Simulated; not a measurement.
Input: A basis named .json is the Basis Set Exchange file of that set.

Input:
```yaml
crystal:
  periodic: [false, false, false]
  atoms:
    - {symbol: Ti, position_ang: [-0.14204594, -0.27513612, -0.22781313]}
    - {symbol: O, position_ang: [1.25804129, 0.57469520, -0.58656583]}
    - {symbol: O, position_ang: [-0.86741496, 0.18192914, 1.21305193]}
basis:
  gaussian:
    orbitals: def2-QZVPP.json
hamiltonian:
  xc: {name: PBE0}
total_charge: -1
magnetization: {spin_polarized: true, initial_magnetization: 1}
```

**Question.** Which total energy does the run end on?

**Answer.** -999.73522 Eh (PBE0/def2-QZVPP). The basis has 207 functions.
